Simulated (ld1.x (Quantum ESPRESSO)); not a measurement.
Cutoff test, Hg, TM semilocal

mercury, norm-conserving Troullier–Martins (semilocal form), made with ld1.x (Quantum ESPRESSO) 7.5 (PBEsol, scalar-relativistic). Core [Xe] 4f14, reference 5d10 6s2 6p0. Waves: 6p (bound, empty): rc 3.35 bohr; 5d (bound): rc 1.80 bohr; 6s (bound): rc 1.90 bohr. Local part: the s channel. Core correction: Bessel-smoothed model core, default radius (core density twice the valence density).

The pseudo-atom Hamiltonian at the reference potential is diagonalised in spherical Bessel functions j_l(qr) that vanish at 20 bohr, with q² up to the cutoff. All-electron valence levels (Ry): 6p -0.0728, 5d -0.7261, 6s -0.5046.

Question: How do the lowest levels (Ry) of each channel move with the cutoff, and are there ghosts?

Answer:

```json
{"cutoff (Ry)": "8", "p #1": "-0.0726", "d #1": "0.0389", "s #1": "-0.4929", "s #2": "0.0101", "Σ f·Δε (mRy)": "7674.1"}
{"cutoff (Ry)": "15", "p #1": "-0.0728", "d #1": "-0.2763", "s #1": "-0.4966", "s #2": "0.0099", "Σ f·Δε (mRy)": "4514.3"}
{"cutoff (Ry)": "25", "p #1": "-0.0728", "d #1": "-0.6145", "s #1": "-0.5035", "s #2": "0.0095", "Σ f·Δε (mRy)": "1118.4"}
{"cutoff (Ry)": "45", "p #1": "-0.0728", "d #1": "-0.7247", "s #1": "-0.5044", "s #2": "0.0095", "Σ f·Δε (mRy)": "14.4"}
{"cutoff (Ry)": "60", "p #1": "-0.0728", "d #1": "-0.7260", "s #1": "-0.5045", "s #2": "0.0095", "Σ f·Δε (mRy)": "1.3"}
{"cutoff (Ry)": "90", "p #1": "-0.0728", "d #1": "-0.7261", "s #1": "-0.5046", "s #2": "0.0095", "Σ f·Δε (mRy)": "0.1"}
{"cutoff (Ry)": "400", "p #1": "-0.0728", "d #1": "-0.7261", "s #1": "-0.5046", "s #2": "0.0095", "Σ f·Δε (mRy)": "0.0"}
```

Result: no extra level below or beside the all-electron valence levels (p, d, s tested); the semilocal form is local in each channel, so this says nothing of the separable form that plane-wave codes build from it; 10 mRy is reached at 50 Ry and 1 mRy at 70 Ry.

Cost: the run behind this took 2.2 s on one thread (processor not recorded).
